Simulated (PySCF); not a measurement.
# Two-component Hartree-Fock for Es⁶⁹⁺ (einsteinium, charge +69)

Start: [Ar] 3d10 4s2. Calculated with PySCF 2.14 in an uncontracted even-tempered set (17 s from 6 bohr⁻², ratio 2.6; 15 p from 7.8 bohr⁻², ratio 2.6; 10 d from 7.8 bohr⁻², ratio 2.6; 6 f from 8 bohr⁻², ratio 2.8): generalised Hartree-Fock with the X2C-1e Hamiltonian and a Gaussian nucleus; spin-orbit coupling (SO) screened by Boettger's factors.

```json
{"spinor shell": "1s1/2", "electrons": "2", "ε, screened SO (eV)": "-143886.5", "weight of nominal j (screened SO)": "1.000", "rms radius, screened SO (bohr)": "0.0136"}
{"spinor shell": "2s1/2", "electrons": "2", "ε, screened SO (eV)": "-31533.6", "weight of nominal j (screened SO)": "1.000", "rms radius, screened SO (bohr)": "0.0550"}
{"spinor shell": "2p1/2", "electrons": "2", "ε, screened SO (eV)": "-30636.5", "weight of nominal j (screened SO)": "1.000", "rms radius, screened SO (bohr)": "0.0458"}
{"spinor shell": "3s1/2", "electrons": "2", "ε, screened SO (eV)": "-11368.8", "weight of nominal j (screened SO)": "1.000", "rms radius, screened SO (bohr)": "0.139"}
{"spinor shell": "3p1/2", "electrons": "2", "ε, screened SO (eV)": "-10971.2", "weight of nominal j (screened SO)": "1.000", "rms radius, screened SO (bohr)": "0.131"}
{"spinor shell": "3p3/2", "electrons": "4", "ε, screened SO (eV)": "-9590.9", "weight of nominal j (screened SO)": "1.000", "rms radius, screened SO (bohr)": "0.150"}
{"spinor shell": "3d3/2", "electrons": "4", "ε, screened SO (eV)": "-9014.4", "weight of nominal j (screened SO)": "1.000", "rms radius, screened SO (bohr)": "0.129"}
{"spinor shell": "3d5/2", "electrons": "6", "ε, screened SO (eV)": "-8742.6", "weight of nominal j (screened SO)": "1.000", "rms radius, screened SO (bohr)": "0.134"}
{"spinor shell": "4s1/2", "electrons": "2", "ε, screened SO (eV)": "-5592.8", "weight of nominal j (screened SO)": "1.000", "rms radius, screened SO (bohr)": "0.275"}
```

Problem. Where does 2p3/2 lie, and what is the 2p spin-orbit splitting (screened SO)?

Solution. At -25067.3 eV, 5569.2 eV above 2p1/2.

| quantity | screened SO |
| --- | --- |
| E (hartree) | -29518.77801 |
| M_J | 0 |
| ⟨J²⟩ | 0.000 |
| ⟨L²⟩ | 0.244 |
| ⟨S²⟩ | 0.244 |

Breit and QED terms are absent; they matter most for the inner s and p1/2 levels.

Densities and radii are taken from the X2C orbitals without a picture-change correction, which distorts them close to the nucleus.

Cost: the PySCF run behind this took 16 s of wall time on one thread of Arm Neoverse V2. The host was shared with other jobs, which can slow a run. Work shared with other runs, such as the integrals, isn't counted.
